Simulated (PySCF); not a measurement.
Consider di-tert-butyl ether, `CC(C)(C)OC(C)(C)C` (C8H18O). Numbering: `[CH3:1][C:2]([CH3:3])([CH3:4])[O:5][C:6]([CH3:7])([CH3:8])[CH3:9]`

Computed at ωB97X-D3(BJ)/ma-def2-SVP // PBE0-D3(BJ)/def2-SVP with PySCF (density fitting, grid level 2). ωB97X-D3(BJ) is ωB97X-V with D3(BJ) in place of VV10. Thermal corrections: GFN2-xTB frequencies, unscaled, ideal gas at 298.15 K and 1 bar, quasi-RRHO entropy. These were taken at the GFN2-xTB minima.

Q: What are the vertical and the adiabatic ionisation energy for forming the radical cation?

A: 9.23 eV vertical and 8.85 eV adiabatic, the latter with zero-point energy.

Q: Where does the unpaired spin of the relaxed radical cation sit?

A: O5 (ether oxygen) 0.70, C7 (methyl carbon) 0.10, C4 (methyl carbon) 0.10 (intrinsic atomic orbital populations).

Q: What oxidation potential follows in DMF (IEF-PCM), on the absolute scale?

A: In the gas phase ΔG of oxidation is 8.801 eV, and solvation is -13.2 kJ/mol for the parent and -204.4 kJ/mol for the product, so the absolute potential is 6.82 V. The solvent is electrostatics only, on gas-phase structures; the absolute scale refers to an electron at rest in vacuum.

Q: How far is −ε(HOMO) from the vertical value by ΔSCF?

A: −ε(HOMO) = 9.66 eV, which is 0.43 eV above the ΔSCF value.

Note: ma-def2-SVP is a small basis, whose errors can reach tens of kJ/mol.

The PySCF run behind this (27 atoms in its input) took 9.9 min of wall time on one thread of Arm Neoverse V1, with a peak memory of 1.6 GiB. The host was shared with other jobs, which can slow a run.
